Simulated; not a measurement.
`BN(C)CC` → `BN(C)C` + `[CH2]` (triplet) at 298.15 K and 1 bar (formal loss of a carbene).

Computed with an electronic-structure code on PBE0-D4/def2-TZVP structures; ΔE is electronic, products minus reactants. CCSD(T)/CBS is the MP2 limit (def2-TZVPP, def2-QZVPP) plus CCSD(T) − MP2 in def2-TZVPP, frozen cores. This one scheme is used for every species. Triplets are unrestricted, without spin–orbit coupling. One conformer a species, not always the lowest.

| species | CCSD(T)/CBS energy (Eh) | H − E (kJ/mol) | S (J/(mol·K)) |
| --- | --- | --- | --- |
| `BN(C)CC` | -199.69839 | 370.4 | 323.3 |
| `BN(C)C` | -160.43703 | 291.9 | 289.5 |
| `[CH2]` (triplet) | -39.09499 | 55.4 | 195.3 |

H − E and S are ideal-gas, rigid-rotor, harmonic terms from PBE0-D4/def2-TZVP, for one conformer and one mirror image of each species, with the whole ground term of open shells counted as degenerate. 1 Eh = 2625.50 kJ/mol, R = 8.31446 J/(mol·K).

Q: By hand: ΔE, ΔH, ΔS and ΔG.

A: ΔE = (-160.43703) + (-39.09499) − (-199.69839) = 0.16637 Eh = 436.8 kJ/mol. Δ(H − E) = 291.9 + 55.4 − 370.4 = -23.1, so ΔH = 413.7 kJ/mol. ΔS = 289.5 + 195.3 − 323.3 = 161.5 J/(mol·K). ΔG = 413.7 − 298.15 × (161.5)/1000 = 365.5 kJ/mol.

Q: By hand: the equilibrium constant, and the temperature at which ΔG would vanish if ΔH and ΔS stayed fixed.

A: log₁₀ K = −ΔG/(RT ln 10) = -64.0. ΔG = 0 at ΔH/ΔS = 2562 K, far beyond where these terms or the molecules hold.

The number of gas molecules changes by +1, which sets the sign of ΔS. A doubt of 5 kJ/mol in ΔE shifts log₁₀ K by 0.9 here. Other conformers and mirror images would add mixing entropy, several J/(mol·K) or more a flexible species. A triplet takes part, so the spin changes. These are equilibria of isolated gas molecules and say nothing of rates. Largest T1 diagnostic: 0.012 (customary marks: 0.02 for closed shells, 0.045 for open ones).

Wall times of runs on species here (3 to 15 atoms): CCSD(T)/def2-QZVPP single point, 5.5 s on 2 threads; PBE0-D4/def2-TZVP relaxation (3 runs), 2.4 to 60 s each on 2 to 4 threads; MP2/def2-QZVPP single point (2 runs), 55 to 73 s each on 2 to 4 threads; PBE0-D4/def2-TZVP vibrational analysis (3 runs), 1.9 s to 17 min each on 2 to 4 threads. They ran on AMD EPYC 7R13 or Intel Xeon at 2.5 GHz (where recorded). Some hosts were shared, so the times are rough. The program was a development build.
